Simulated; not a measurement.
Reactions of C2HCl3Hf, SMILES `C#[C][Hf]([Cl])([Cl])[Cl]`.

Program: an electronic-structure code. Geometries: PBE0-D4/def2-TZVP. ΔE: electronic, gas phase. CCSD(T)/CBS is the MP2 limit (def2-TZVPP, def2-QZVPP) plus CCSD(T) − MP2 in def2-TZVPP, frozen cores. This one scheme is used for every species. Functionals use def2-TZVPP. Elements past krypton have def2 core potentials. For Ga, Hf, In, Se, Ti outer-core shells are correlated without core-valence functions, which leaves a few kJ/mol of doubt a bond. Scalar relativity is left out up to krypton. One conformer a species, not always the lowest. Close contacts that the SMILES don't draw, and that count in the energies: H···Hf 2.67 Å in `CC[Se][Hf]([Cl])([Cl])[Cl]`.

| reaction | HF/CBS(def2) (eV) | r2SCAN-D4 (eV) | PBE-D4 (eV) | ωB97X-V (eV) | CCSD(T)/CBS(def2) (eV) |
| --- | --- | --- | --- | --- | --- |
| `C#[C][Hf]([Cl])([Cl])[Cl]` + `CC[SeH]` → `CC[Se][Hf]([Cl])([Cl])[Cl]` + `C#C` | -0.47 | -0.73 | -0.73 | -0.69 | -0.79 |
| `C#[C][Hf]([Cl])([Cl])[Cl]` + `F[SiH2]S[SiH3]` → `[F][Hf]([Cl])([Cl])[Cl]` + `C#C[SiH2]S[SiH3]` | -0.38 | -0.56 | -0.61 | -0.58 | -0.47 |
| `C#[C][Hf]([Cl])([Cl])[Cl]` + `CC[N](C)[GaH][Cl]` → `CC[N](C)[Hf]([Cl])([Cl])[Cl]` + `C#[C][GaH][Cl]` | -0.43 | -0.41 | -0.39 | -0.47 | -0.42 |
| `C#[C][Hf]([Cl])([Cl])[Cl]` + NH₃ → `[NH2][Hf]([Cl])([Cl])[Cl]` + `C#C` | -0.46 | -0.42 | -0.41 | -0.49 | -0.43 |
| `C#[C][Hf]([Cl])([Cl])[Cl]` + `[F][In]([Cl])[Cl]` → `[Cl][Hf]([Cl])([Cl])[Cl]` + `C#[C][In]([F])[Cl]` | -0.46 | -0.49 | -0.47 | -0.54 | -0.54 |
| `C#[C][Hf]([Cl])([Cl])[Cl]` + H₂O → `[OH][Hf]([Cl])([Cl])[Cl]` + `C#C` | -1.25 | -1.15 | -1.09 | -1.24 | -1.12 |
| `C#[C][Hf]([Cl])([Cl])[Cl]` + `C[SeH]` → `C[Se][Hf]([Cl])([Cl])[Cl]` + `C#C` | -0.48 | -0.69 | -0.69 | -0.65 | -0.74 |
| `C#[C][Hf]([Cl])([Cl])[Cl]` + `[F][Ti]([F])([Cl])[SeH]` → `[Cl][Hf]([Cl])([Cl])[SeH]` + `C#[C][Ti]([F])([F])[Cl]` | -0.01 | 0.12 | 0.11 | 0.06 | 0.07 |
| `C#[C][Hf]([Cl])([Cl])[Cl]` + `C[Se]C` → `C[Se][Hf]([Cl])([Cl])[Cl]` + `C#CC` | -0.80 | -0.98 | -0.99 | -0.92 | -0.95 |

Largest T1 diagnostic: 0.024, for `[F][Ti]([F])([Cl])[SeH]`.

Wall times of runs on species here (3 to 16 atoms): PBE-D4/def2-TZVPP single point (24 runs), 0.25 to 33 s each on 2 to 4 threads, plus one NVIDIA H100 GPU for 3 of the runs; PBE0-D4/def2-TZVP vibrational analysis (21 runs), 0.8 s to 8.5 min each on 2 to 4 threads, plus one NVIDIA H100 GPU for 2 of the runs. They ran on various AMD EPYC, Arm Neoverse and Intel Xeon processors (where recorded). Some hosts and some GPUs were shared with other jobs. The program was a development build.
